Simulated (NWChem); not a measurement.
System: CH8AlP; SMILES of its parts P.[CH3][AlH2]

Excerpt of the output:

```
             Northwest Computational Chemistry Package (NWChem) 7.3.0
             --------------------------------------------------------

                             Geometry "geometry" -> ""
                             -------------------------

 Output coordinates in angstroms (scale by  1.889725989 to convert to a.u.)

  No.       Tag          Charge          X              Y              Z
 ---- ---------------- ---------- -------------- -------------- --------------
    1 Al                  13.0000    -0.81898100     0.82812700    -0.10180500
    2 H                    1.0000    -1.77757000     0.79429700     1.18690500
    3 H                    1.0000    -1.49473100     0.51192200    -1.52458400
    4 C                    6.0000     0.83773000     1.90354600    -0.04056800
    5 H                    1.0000     0.58655500     2.97032500    -0.17775600
    6 H                    1.0000     1.55062000     1.64491900    -0.84109700
    7 H                    1.0000     1.36581600     1.82864500     0.92456300
    8 P                   15.0000     0.08701200    -1.53882500     0.23925800
    9 H                    1.0000     0.77994700    -1.87164100     1.43189100
   10 H                    1.0000     1.00334400    -2.09198400    -0.69222000
   11 H                    1.0000    -0.86213900    -2.59197900     0.24864100

 Effective nuclear repulsion energy (a.u.)     142.5752801804

  xc_inp: hfexch multiplicative factor not found.
                              NWChem Property Module
                              ----------------------

  itol2e modified to match energy
  convergence criterion.

                                 NWChem DFT Module
                                 -----------------

 Summary of "ao basis" -> "ao basis" (spherical)
 ------------------------------------------------------------------------------
       Tag                 Description            Shells   Functions and Types
 ---------------- ------------------------------  ------  ---------------------
 Al                          sto-3g                  5        9   3s2p
 H                           sto-3g                  1        1   1s
 C                           sto-3g                  3        5   2s1p
 P                           sto-3g                  5        9   3s2p

  itol2e modified to match energy
  convergence criterion.

            General Information
            -------------------
          SCF calculation type: DFT
          Wavefunction type:  closed shell.
          No. of atoms     :    11
          No. of electrons :    42
           Alpha electrons :    21
            Beta electrons :    21
          Charge           :     0
          Spin multiplicity:     1
          Use of symmetry is: off; symmetry adaption is: off
          Maximum number of iterations: 150
          AO basis - number of functions:    31
                     number of shells:    21
          Convergence on energy requested:  1.00D-07
          Convergence on density requested:  1.00D-05
          Convergence on gradient requested:  5.00D-04

              XC Information
              --------------
                     Hartree-Fock (Exact) Exchange  1.000

      Superposition of Atomic Density Guess
      -------------------------------------

 Sum of atomic energies:        -616.57026028

      Non-variational initial energy
      ------------------------------

 Total energy =    -616.231294
 1-e energy   =   -1146.750292
 2-e energy   =     387.943718
 HOMO         =      -0.133630
 LUMO         =       0.381513

   convergence    iter        energy       DeltaE   RMS-Dens  Diis-err
 ---------------- ----- ----------------- --------- --------- ---------
 d= 0,ls=0.0,diis     1   -617.9448930286 -7.61D+02  1.60D-02  1.25D-01
 d= 0,ls=0.0,diis     2   -617.9763551499 -3.15D-02  4.39D-03  6.86D-03
 d= 0,ls=0.0,diis     3   -617.9784339583 -2.08D-03  9.38D-04  3.04D-04
 d= 0,ls=0.0,diis     4   -617.9785092222 -7.53D-05  8.09D-05  3.63D-06
 d= 0,ls=0.0,diis     5   -617.9785100025 -7.80D-07  2.45D-05  1.38D-07
 d= 0,ls=0.0,diis     6   -617.9785100460 -4.34D-08  3.65D-06  2.41D-09

         Total DFT energy =     -617.978510045958
      One electron energy =    -1143.150196263010
           Coulomb energy =      431.685321762670
    Exchange-Corr. energy =      -49.088915726018
 Nuclear repulsion energy =      142.575280180399

 Numeric. integr. density =        0.000000000000

                       DFT Final Molecular Orbital Analysis
                       ------------------------------------

 Vector   19  Occ=2.000000D+00  E=-3.466435D-01
              MO Center= -2.9D-01, -3.5D-01,  7.6D-02, r^2= 3.6D+00
   Bfn.  Coefficient  Atom+Function         Bfn.  Coefficient  Atom+Function
  ----- ------------  ---------------      ----- ------------  ---------------
    27      0.595638   8 P  py               25      0.465812   8 P  s
     6     -0.244020   1 Al s                10     -0.231005   2 H  s
    11     -0.231078   3 H  s                26     -0.203582   8 P  px
    23     -0.198422   8 P  py               15      0.192731   4 C  py
    29     -0.176475   9 H  s                30     -0.176481  10 H  s

 Vector   20  Occ=2.000000D+00  E=-2.967276D-01
              MO Center= -1.4D+00,  7.0D-01, -1.5D-01, r^2= 2.5D+00
   Bfn.  Coefficient  Atom+Function         Bfn.  Coefficient  Atom+Function
  ----- ------------  ---------------      ----- ------------  ---------------
    11     -0.549248   3 H  s                10      0.546151   2 H  s
     9      0.365731   1 Al pz                5     -0.193933   1 Al pz
    19     -0.075343   7 H  s                18      0.073904   6 H  s
    16     -0.071081   4 C  pz               29     -0.047464   9 H  s
    30      0.047111  10 H  s                 8      0.038809   1 Al py

 Vector   21  Occ=2.000000D+00  E=-2.950027D-01
              MO Center= -1.4D-01,  1.3D+00, -7.7D-02, r^2= 2.7D+00
   Bfn.  Coefficient  Atom+Function         Bfn.  Coefficient  Atom+Function
  ----- ------------  ---------------      ----- ------------  ---------------
    14      0.495045   4 C  px               15      0.342597   4 C  py
     7     -0.326072   1 Al px               10      0.304848   2 H  s
    11      0.299144   3 H  s                13     -0.242896   4 C  s
     3      0.175697   1 Al px                8     -0.139692   1 Al py
    18      0.136534   6 H  s                19      0.135754   7 H  s

 Vector   22  Occ=0.000000D+00  E= 4.188667D-01
              MO Center=  1.1D-01, -1.4D+00,  2.3D-01, r^2= 2.6D+00
   Bfn.  Coefficient  Atom+Function         Bfn.  Coefficient  Atom+Function
  ----- ------------  ---------------      ----- ------------  ---------------
    26      0.895989   8 P  px               31      0.585105  11 H  s
    29     -0.519304   9 H  s                30     -0.515768  10 H  s
     8      0.404613   1 Al py               25      0.334315   8 P  s
    27      0.316640   8 P  py               22     -0.245336   8 P  px
     4     -0.154209   1 Al py                6     -0.143606   1 Al s

 Vector   23  Occ=0.000000D+00  E= 4.204019D-01
              MO Center=  3.5D-01, -1.7D+00,  2.8D-01, r^2= 1.9D+00
   Bfn.  Coefficient  Atom+Function         Bfn.  Coefficient  Atom+Function
  ----- ------------  ---------------      ----- ------------  ---------------
    28      1.050240   8 P  pz               29     -0.706002   9 H  s
    30      0.707435  10 H  s                24     -0.288289   8 P  pz
    26     -0.114490   8 P  px               27      0.107568   8 P  py
     9      0.106990   1 Al pz               10     -0.101481   2 H  s
    11      0.101728   3 H  s                 5     -0.035895   1 Al pz

 Vector   24  Occ=0.000000D+00  E= 4.257336D-01
              MO Center= -5.7D-01, -5.0D-01,  6.0D-02, r^2= 3.4D+00
   Bfn.  Coefficient  Atom+Function         Bfn.  Coefficient  Atom+Function
  ----- ------------  ---------------      ----- ------------  ---------------
    25      0.713806   8 P  s                31     -0.680178  11 H  s
     8      0.675039   1 Al py               26     -0.431516   8 P  px
     7     -0.392679   1 Al px                6     -0.364474   1 Al s
     4     -0.261766   1 Al py               27     -0.165738   8 P  py
    17     -0.163944   5 H  s                30     -0.152167  10 H  s

     Multipole analysis of the density
     ---------------------------------

     L   x y z        total         alpha         beta         nuclear
     -   - - -        -----         -----         ----         -------
     0   0 0 0     -0.000000    -21.000000    -21.000000     42.000000

[...]

          -----------------------------------------
          Chemical Shielding Tensors (GIAO, in ppm)
          -----------------------------------------

                                NWChem CPHF Module
                                ------------------

  scftype          =     RHF
  nclosed          =       21
  nopen            =        0
  variables        =      210
  # of vectors     =        3
  tolerance        = 0.10D-03
  level shift      = 0.00D+00
  max iterations   =       50
  max subspace     =       30

 SCF residual:    8.3996959207354624E-006

Iterative solution of linear equations
  No. of variables      210
  No. of equations        3
  Maximum subspace       30
        Iterations       50
       Convergence  1.0D-04

   iter   nsub   residual    time
   ----  ------  --------  ---------
     1      3    1.73D+00       1.5
     2      6    7.69D-02       1.6
     3      9    1.09D-02       1.7
     4     12    1.57D-03       1.9
     5     15    1.48D-04       2.0
     6     18    2.09D-05       2.2

      Atom:    1  Al
        Diamagnetic
    780.9996     -1.8391      0.7161
     -1.8391    786.9314     -1.3324
      0.7161     -1.3324    776.1902

        Paramagnetic
   -283.2555      1.5939      4.1538
      1.5939   -285.1554     -3.9376
      4.1538     -3.9376   -323.7240

        Total Shielding Tensor
    497.7441     -0.2453      4.8699
     -0.2453    501.7760     -5.2700
      4.8699     -5.2700    452.4662

           isotropic =     483.9954
          anisotropy =      27.7071

          Principal Components and Axis System
                 1           2           3
              502.4668    498.1111    451.4083

      1        -0.1745      0.9792     -0.1034
      2         0.9773      0.1850      0.1030
      3        -0.1200      0.0831      0.9893

      Atom:    2  H
        Diamagnetic
     33.3484     -1.1240     -4.9584
     -1.1240     30.6326      0.3916
     -4.9584      0.3916     33.6073

        Paramagnetic
     -0.6028      0.0447      1.2089
      0.0447      0.4061     -0.2460
      1.2089     -0.2460     -1.5887

        Total Shielding Tensor
     32.7456     -1.0793     -3.7495
     -1.0793     31.0386      0.1456
     -3.7495      0.1456     32.0186

           isotropic =      31.9343
          anisotropy =       6.5538

          Principal Components and Axis System
                 1           2           3
               36.3035     31.0386     28.4608

      1         0.7388     -0.0395      0.6728
      2        -0.1695      0.9553      0.2422
      3        -0.6523     -0.2930      0.6991

      Atom:    3  C
        Diamagnetic
    248.9625      2.2752      0.0957
      2.2752    249.4149     -0.1412
      0.0957     -0.1412    245.8000

        Paramagnetic
     -7.6930    -10.2310     -0.2118
    -10.2310     -0.7761     -0.5244
     -0.2118     -0.5244      4.5210

        Total Shielding Tensor
    241.2695     -7.9558     -0.1161
     -7.9558    248.6388     -0.6656
     -0.1161     -0.6656    250.3210

           isotropic =     246.7431
          anisotropy =      10.5757

          Principal Components and Axis System
                 1           2           3
              253.7936    250.2640    236.1718

      1        -0.5298     -0.1038      0.8418
      2         0.8361      0.1029      0.5389
      3        -0.1425      0.9893      0.0323

      Atom:    4  H
        Diamagnetic
     27.9171     -1.2692      0.3110
     -1.2692     41.1697     -1.6896
      0.3110     -1.6896     26.4123

        Paramagnetic
      2.0625     -0.4921     -0.0464
     -0.4921      1.3450      0.1206
     -0.0464      0.1206      2.9773

        Total Shielding Tensor
     29.9796     -1.7613      0.2646
     -1.7613     42.5146     -1.5689
      0.2646     -1.5689     29.3896

           isotropic =      33.9613
          anisotropy =      13.4741

          Principal Components and Axis System
                 1           2           3
               42.9440     29.7410     29.1988

      1        -0.1360      0.9853     -0.1032
      2         0.9838      0.1466      0.1029
      3        -0.1165      0.0875      0.9893

      Atom:    5  H
        Diamagnetic
     33.8341     -0.3340     -6.7675
     -0.3340     28.9275      1.3689
     -6.7675      1.3689     32.7949

        Paramagnetic
      1.5503     -0.3923      0.7079
     -0.3923      2.3592     -0.0359
      0.7079     -0.0359      2.5189

        Total Shielding Tensor
     35.3844     -0.7263     -6.0596
     -0.7263     31.2867      1.3330
     -6.0596      1.3330     35.3138

           isotropic =      33.9950
          anisotropy =      11.4286

          Principal Components and Axis System
                 1           2           3
               41.6141     31.1791     29.1917

      1         0.6987      0.2534      0.6690
      2        -0.1397      0.9655     -0.2199
      3        -0.7016      0.0602      0.7100

      Atom:    6  P
        Diamagnetic
    953.6231      0.1882      0.0027
      0.1882    954.5890     -0.1032
      0.0027     -0.1032    953.4213

        Paramagnetic
   -194.6128      2.9323     -0.7280
      2.9323   -199.2709      1.2119
     -0.7280      1.2119   -190.7545

        Total Shielding Tensor
    759.0104      3.1205     -0.7253
      3.1205    755.3180      1.1087
     -0.7253      1.1087    762.6667

           isotropic =     758.9984
          anisotropy =       5.7888

          Principal Components and Axis System
                 1           2           3
              762.8576    760.7868    753.3508

      1        -0.1031      0.8646     -0.4918
      2         0.1028      0.5010      0.8593
      3         0.9893      0.0381     -0.1406

      Atom:    7  H
        Diamagnetic
     29.5883     -1.6710      6.0324
     -1.6710     27.8346     -3.1358
      6.0324     -3.1358     36.5006

        Paramagnetic
      1.0544      0.3796     -1.3716
      0.3796      1.0399      0.2485
     -1.3716      0.2485     -0.5940

        Total Shielding Tensor
     30.6427     -1.2914      4.6608
     -1.2914     28.8745     -2.8872
      4.6608     -2.8872     35.9065

           isotropic =      31.8079
          anisotropy =      11.6190

          Principal Components and Axis System
                 1           2           3
               39.5540     28.2616     27.6083

      1         0.4764      0.7034      0.5275
      2        -0.2827      0.6907     -0.6656
      3         0.8325     -0.1680     -0.5279

      Atom:    8  H
        Diamagnetic
     32.8350      7.3431     -0.0522
      7.3431     34.9515     -0.1470
     -0.0522     -0.1470     26.1004

        Paramagnetic
     -0.2691     -1.2145     -0.0966
     -1.2145     -0.1952      0.0840
     -0.0966      0.0840      1.8276

        Total Shielding Tensor
     32.5659      6.1286     -0.1487
      6.1286     34.7563     -0.0630
     -0.1487     -0.0630     27.9281

           isotropic =      31.7501
          anisotropy =      12.2077

          Principal Components and Axis System
                 1           2           3
               39.8885     27.9371     27.4246

      1         0.6419     -0.1036      0.7597
      2         0.7667      0.1023     -0.6338
      3        -0.0120      0.9893      0.1451
```

Level: Hartree-Fock/STO-3G, GIAO. STO-3G and 3-21G are far too small for this property and stand as cheap habits. Structure relaxed at the PBE0/def2-SVP level. The output numbers the shielded atoms by their place in the input's list. The printed shielding anisotropy is the first printed principal value minus the mean of the other two.

Task: Reconstruct the input file.

Result: Several could match; the one computed here: the input that was run:
```
start job
memory heap 200 mb stack 900 mb global 1100 mb
geometry units angstroms noautosym nocenter noautoz
  Al    -0.818981     0.828127    -0.101805
  H     -1.777570     0.794297     1.186905
  H     -1.494731     0.511922    -1.524584
  C      0.837730     1.903546    -0.040568
  H      0.586555     2.970325    -0.177756
  H      1.550620     1.644919    -0.841097
  H      1.365816     1.828645     0.924563
  P      0.087012    -1.538825     0.239258
  H      0.779947    -1.871641     1.431891
  H      1.003344    -2.091984    -0.692220
  H     -0.862139    -2.591979     0.248641
end
basis spherical
  Al library sto-3g
  H library sto-3g
  C library sto-3g
  P library sto-3g
end
dft
  xc hfexch
  iterations 150
end
property
  shielding 8 1 2 4 5 6 8 9 11
end
task dft property
```
